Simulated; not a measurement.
Species: the livermorium ion Lv+. Configuration: [Rn] 5f14 6d10 7s2 7p(up 2, down 1) (spins set by hand, not the high-spin state).

All-electron calculation, scalar-relativistic Kohn-Sham, r2SCAN, spin-polarised, spherical densities, finite nucleus; meta-GGA in the generalised Kohn-Sham scheme; Fermi nuclear charge, rms radius 6.12 fm (estimated from 0.836 A^(1/3) + 0.57 fm). Program: a radial shooting solver on a logarithmic mesh with Libxc functionals.

Energy parts (eV):
total: -1405514.94
kinetic: 1924760.78
electron-nucleus: -3802232.56
Hartree: 491808.61
exchange-correlation: -19851.78

Orbitals (lengths in bohr, moments of r in powers of bohr):
orbital  occ.  eigenvalue (eV)      <r^4>
1s up       1        -212212.5  4.918e-08
1s down     1        -212212.5  4.918e-08
2s up       1        -44064.18  5.821e-06
2s down     1        -44064.18  5.821e-06
2p up       3        -32185.52  7.705e-06
2p down     3        -32185.51  7.705e-06
3s up       1        -11950.16  0.0002094
3s down     1        -11950.15  0.0002094
3p up       3        -8792.224  0.0003327
3p down     3        -8792.218  0.0003327
3d up       5        -7015.631  0.0002732
3d down     5        -7015.626  0.0002732
4s up       1        -3500.437   0.003884
4s down     1        -3500.426   0.003884
4p up       3        -2479.161   0.006641
4p down     3        -2479.152   0.006641
4d up       5        -1801.788   0.008135
4d down     5        -1801.778   0.008135
4f up       7        -1193.139   0.007241
4f down     7        -1193.129   0.007241
5s up       1        -955.0567    0.05525
5s down     1        -955.0274    0.05525
5p up       3        -614.4916     0.1040
5p down     3        -614.4699     0.1040
5d up       5        -363.6050     0.1736
5d down     5        -363.5805     0.1736
6s up       1        -201.4641     0.8748
6s down     1        -201.3960     0.8756
5f up       7        -135.7475     0.3612
5f down     7        -135.7130     0.3611
6p up       3        -104.4614      2.188
6p down     3        -104.4377      2.184
6d up       5         -35.1832      8.002
6d down     5         -35.0712      7.723
7s up       1         -30.1672      27.03
7s down     1         -29.5393      25.53
7p up       2         -12.5990      119.2
7p down     1         -11.5612      127.5

The highest occupied level is 7p down at -11.561 eV. The density falls to 0.001 e/bohr^3 at r = 4.51 bohr. The spin density at the nucleus is -150.9 e/bohr^3 (1s -3.6, 2s 2.3, 3s 1.8, 4s 0.9, 5s 1.6, 6s 3.4, 7s -157.3).

Run time: the run behind this took 0.36 s (wall time) on one thread (processor not recorded).
